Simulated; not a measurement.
Pa I, 91 electrons, occupied as [Rn] 5f2 6d1 7s2 (the NIST ground configuration).

Method: Dirac Kohn-Sham, LDA (Slater exchange, Perdew-Wang correlation), spin-unpolarised, spherical densities, finite nucleus; open shells fill j = l - 1/2 first; Fermi nuclear charge, rms radius 5.6995 fm; computed with a radial shooting solver on a logarithmic mesh with Libxc functionals.

Energy parts (eV):
part                       energy
total                  -742128.20
kinetic                 902124.00
electron-nucleus      -1909538.01
Hartree                 277668.58
exchange-correlation    -12382.77

Orbitals (lengths in bohr, moments of r in powers of bohr; r(max) is where P^2 peaks; r(90%) holds 90 % of the orbital's charge):
\begin{tabular}{lrrrrr}
orbital & occ. & eigenvalue (eV) & r(90%) & r(max) & small-component weight \\ \hline
1s1/2 & 2 & -112545.3 & 0.0257 & 0.008297 & 1.24e-01 \\
2s1/2 & 2 & -20934.88 & 0.0909 & 0.04942 & 2.92e-02 \\
2p1/2 & 2 & -20205.26 & 0.0788 & 0.03533 & 2.93e-02 \\
2p3/2 & 4 & -16584.06 & 0.0922 & 0.04414 & 2.49e-02 \\
3s1/2 & 2 & -5263.392 & 0.221 & 0.1394 & 9.99e-03 \\
3p1/2 & 2 & -4926.366 & 0.213 & 0.1290 & 9.96e-03 \\
3p3/2 & 4 & -4094.670 & 0.238 & 0.1466 & 8.66e-03 \\
3d3/2 & 4 & -3548.997 & 0.213 & 0.1127 & 8.55e-03 \\
3d5/2 & 6 & -3379.080 & 0.220 & 0.1174 & 8.23e-03 \\
4s1/2 & 2 & -1329.360 & 0.467 & 0.3104 & 3.61e-03 \\
4p1/2 & 2 & -1177.189 & 0.471 & 0.3063 & 3.51e-03 \\
4p3/2 & 4 & -961.3394 & 0.521 & 0.3406 & 3.01e-03 \\
4d3/2 & 4 & -715.6342 & 0.531 & 0.3285 & 2.80e-03 \\
4d5/2 & 6 & -675.7930 & 0.546 & 0.3384 & 2.68e-03 \\
4f5/2 & 6 & -352.8482 & 0.559 & 0.2884 & 2.34e-03 \\
4f7/2 & 8 & -342.5766 & 0.567 & 0.2927 & 2.29e-03 \\
5s1/2 & 2 & -292.5167 & 0.965 & 0.6472 & 1.15e-03 \\
5p1/2 & 2 & -233.7300 & 1.01 & 0.6665 & 1.06e-03 \\
5p3/2 & 4 & -183.1792 & 1.13 & 0.7390 & 8.84e-04 \\
5d3/2 & 4 & -96.7619 & 1.30 & 0.8028 & 6.93e-04 \\
5d5/2 & 6 & -89.3188 & 1.34 & 0.8271 & 6.56e-04 \\
6s1/2 & 2 & -45.3155 & 2.15 & 1.385 & 2.77e-04 \\
6p1/2 & 2 & -28.4769 & 2.45 & 1.515 & 2.19e-04 \\
6p3/2 & 4 & -20.2670 & 2.81 & 1.712 & 1.69e-04 \\
7s1/2 & 2 & -4.2536 & 6.04 & 3.546 & 3.54e-05 \\
6d3/2 & 1 & -2.6971 & 5.11 & 2.425 & 6.04e-05 \\
5f5/2 & 2 & -2.5411 & 2.67 & 1.106 & 2.58e-04 \\
6d5/2 & 0 & -2.2394 & 5.48 & 2.557 & 5.28e-05 \\
5f7/2 & 0 & -1.8496 & 2.82 & 1.130 & 2.43e-04 \\
7p1/2 & 0 & -1.6545 & 8.08 & 4.520 & 1.93e-05 \\
7p3/2 & 0 & -1.0804 & 9.40 & 5.260 & 1.42e-05 \\
\end{tabular}

The highest occupied level is 5f5/2 at -2.541 eV. Summed over all electrons, <r^2> = 105.9 bohr^2, which gives a Langevin (diamagnetic) susceptibility term of -83.8 x 10^-6 cm^3/mol.

The calculation behind this needed 0.33 s on one thread (processor not recorded).
